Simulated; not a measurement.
Reactions of `FC1=C(Cl)B1`.

Computed with an electronic-structure code on PBE0-D4/def2-TZVP structures; ΔE is electronic, products minus reactants. CCSD(T)/CBS adds triple-zeta CCSD(T) − MP2 to the extrapolated MP2 energy (def2 sets, frozen cores). This one scheme is used for every species, atoms too. Functionals use def2-TZVPP. No spin–orbit coupling; open shells (•) take unrestricted orbitals. Spin–orbit coupling would lower the free atoms: a little for B, C, Cl, F.

```json
{"reaction": "`FC1=C(Cl)B1` + H₂ → `ClC1=CB1` + H–F", "ωB97M-V (kJ/mol)": "-102", "B2PLYP (kJ/mol)": "-104", "CCSD(T)/CBS(def2) (kJ/mol)": "-114"}
{"reaction": "`FC1=C(Cl)B1` + H₂ → `FC1=CB1` + HCl", "ωB97M-V (kJ/mol)": "-82", "B2PLYP (kJ/mol)": "-80", "CCSD(T)/CBS(def2) (kJ/mol)": "-82"}
{"reaction": "`FC1=C(Cl)B1` → B• + 2 C• + Cl• + F• + H•", "ωB97M-V (kJ/mol)": "2465", "B2PLYP (kJ/mol)": "2423", "CCSD(T)/CBS(def2) (kJ/mol)": "2420"}
{"reaction": "`FC1=C(Cl)B1` + SiH₄ → `[SiH3]C1=C(Cl)B1` + H–F", "ωB97M-V (kJ/mol)": "-98", "B2PLYP (kJ/mol)": "-98", "CCSD(T)/CBS(def2) (kJ/mol)": "-114"}
```

Largest T1 diagnostic: 0.014, for B•.

Wall times of runs on species here (2 to 9 atoms): PBE0-D4/def2-TZVPP single point (8 runs), 0.05 to 11 s each; PBE0-D4/def2-TZVP vibrational analysis (8 runs), 0.15 s to 7.6 min each. They ran on 2 threads of various AMD EPYC, Arm Neoverse and Intel Xeon processors (where recorded). Some hosts were shared, so the times are rough. The program was a development build.
